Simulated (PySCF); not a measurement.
Geometry:
```tsv
atom	x (Å)	y (Å)	z (Å)
In1	0.394	-0.325	-1.921
O2	0.140	-0.270	0.326
C3	-1.168	-0.517	0.825
C4	0.857	0.741	1.018
H5	-1.583	-1.346	0.238
H6	-1.801	0.378	0.710
H7	-1.108	-0.807	1.886
H8	0.344	1.713	0.925
H9	0.954	0.464	2.079
H10	1.853	0.798	0.559
Cl11	2.730	-0.222	-2.027
Cl12	-0.804	1.655	-2.289
Cl13	-0.777	-2.312	-2.307
```

Geometry: PBE0-D3(BJ)/def2-SVP; GIAO absolute shieldings from PySCF 2.14.0 with density-fitted response routines, gas phase, scalar relativity only through the core potential, averaged over equivalent atoms.

At wB97X-D/pcSseg-1 (def2-TZVP on In) (203 basis functions, 43 s wall time on 1 thread of an Arm Neoverse V2, shared host):
| atoms | σ (ppm) |
| --- | --- |
| O2 | 322.1 |
| C3/C4 | 123.5 |
| H5/H6/H7/H8/H9/H10 | 27.72 |
| Cl11/Cl12/Cl13 | 983.9 |

Q: Predict the values at PBE0/pcSseg-1 (def2-TZVP on In) on the same geometry.

A: 
```csv
atoms,σ at PBE0/pcSseg-1 (def2-TZVP on In),change
O2,317.8,-4.3
C3/C4,123.6,+0.1
H5/H6/H7/H8/H9/H10,27.62,-0.10
Cl11/Cl12/Cl13,966.9,-17.0
```

The largest change is at Cl11/Cl12/Cl13 (chlorine bonded to In). Cost: 203 basis functions, 36 s wall time on 1 thread of an Arm Neoverse V2, shared host.

In is described by an effective core potential, so it has no shielding of its own here; spin–orbit effects on the atoms bonded to it, which can be large, are absent, and the values of these neighbours are rough.
